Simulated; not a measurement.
A set of 12 reactions (hydrogen abstraction), with CCSD(T)/CBS values in kJ/mol:

```
                                                              reaction      ΔE
          `N#[C][GeH]([F])[F]` + `[CH3]`• → `N#[C][Ge]([F])[F]`• + CH₄   -76.3
`[NH2][SnH]([NH2])[NH2]` + `[SiH3]`• → `[NH2][Sn]([NH2])[NH2]`• + SiH₄   -88.4
                                   `FBF` + `[SiH3]`• → `F[B]F`• + SiH₄    73.5
                                 `[Br][InH2]` + H• → `[Br][InH]`• + H₂  -151.4
                    `N[SiH](F)F` + `[SiH3]`• → `[NH][SiH](F)F`• + SiH₄   108.6
                         `[OH][GeH2][SH]` + H• → `[OH][GeH2][S]`• + H₂   -62.1
                   `[GeH3][SnH3]` + `[SiH3]`• → `[GeH3][SnH2]`• + SiH₄   -72.7
           `N#[C][GeH]([F])[F]` + `[OH]`• → `N#[C][Ge]([F])[F]`• + H₂O  -133.5
                                           `BN` + Cl• → `B[NH]`• + HCl    65.8
                                  `C=CCO` + `[OH]`• → `C=CC[O]`• + H₂O   -48.7
        `[NH2][SnH]([NH2])[NH2]` + F• → `[NH2][Sn]([NH2])[NH2]`• + H–F  -277.5
            `[CH3][Al]([CH3])[F]` + Cl• → `[CH2][Al]([CH3])[F]`• + HCl    -8.5
```

Computed with an electronic-structure code on PBE0-D4/def2-TZVP structures; ΔE is electronic, products minus reactants. CBS: MP2 limit from def2 TZ/QZ plus the TZ coupled-cluster correction, frozen cores. Small cases extrapolate CCSD(T) itself. Functionals use def2-TZVPP. Open shells (•) are unrestricted, without spin–orbit coupling. Spin–orbit coupling would lower the free atoms: a little for Cl, F. def2 core potentials past Kr. For Br, Ge, In, Sn outer-core shells are correlated without core-valence functions, so the limit isn't a true one: a few kJ/mol of doubt a bond, and 10 to 20 or more in all where bonds break to atoms. Scalar relativity is left out up to krypton. One conformer a species, not always the lowest.

(1) Give the mean, mean absolute and largest difference (level minus CCSD(T)/CBS, kJ/mol) for: r2SCAN-D4, PBE0-D4, ωB97X-V, r2SCAN, PBE0, MP2/def2-TZVPP, SCS-MP2/def2-TZVPP, CCSD/def2-TZVPP, CCSD(T)/def2-TZVPP, HF/def2-QZVPP, MP2/def2-QZVPP, SCS-MP2/def2-QZVPP, HF/CBS(def2), CCSD/CBS(def2). (An estimate is asked.)

The largest T1 diagnostic in the set is 0.030, for `B[NH]`• (customary mark 0.045).

CCSD(T)/CBS is a level of theory with its own doubt, and the functionals carry their triple-zeta basis error, so these figures describe this set and don't rank the functionals.

Results:

(1) The program gave:
| level | mean | mean absolute | largest |
| --- | --- | --- | --- |
| r2SCAN-D4 | -10.2 | 10.4 | -28.5 |
| PBE0-D4 | -3.2 | 5.5 | -16.0 |
| ωB97X-V | 0.4 | 6.2 | 16.8 |
| r2SCAN | -10.5 | 10.6 | -28.6 |
| PBE0 | -3.7 | 5.6 | -16.2 |
| MP2/def2-TZVPP | 4.1 | 10.2 | 19.1 |
| SCS-MP2/def2-TZVPP | 5.3 | 6.4 | 23.4 |
| CCSD/def2-TZVPP | 4.6 | 7.1 | 24.5 |
| CCSD(T)/def2-TZVPP | 2.7 | 4.0 | 14.4 |
| HF/def2-QZVPP | 20.6 | 30.9 | 122.8 |
| MP2/def2-QZVPP | 2.3 | 10.9 | -22.1 |
| SCS-MP2/def2-QZVPP | 3.6 | 5.5 | 21.1 |
| HF/CBS(def2) | 20.5 | 30.8 | 122.5 |
| CCSD/CBS(def2) | 1.9 | 3.6 | 10.1 |

Wall times of runs on species here (2 to 11 atoms): PBE0-D4/def2-TZVPP single point (29 runs), 0.05 to 12 s each on 2 to 4 threads; r2SCAN-D4/def2-TZVPP single point (29 runs), 0.2 to 15 s each on 2 to 4 threads; CCSD(T)/def2-TZVPP single point (29 runs), 0.1 s to 3.3 min each on 2 to 4 threads, plus one NVIDIA H100 GPU for 6 of the runs; PBE0-D4/def2-TZVP relaxation (29 runs), 0.15 s to 2 min each on 2 to 4 threads, plus one NVIDIA H100 GPU for one of the runs; MP2/def2-QZVPP single point (13 runs), 3.3 to 49 s each on 2 to 4 threads, plus one NVIDIA H100 GPU for 2 of the runs; PBE0-D4/def2-TZVP vibrational analysis (27 runs), 0.15 s to 3 min each on 2 to 4 threads. They ran on various AMD EPYC, Arm Neoverse and Intel Xeon processors (where recorded). Some hosts and some GPUs were shared, so the times are rough. The program was a development build.
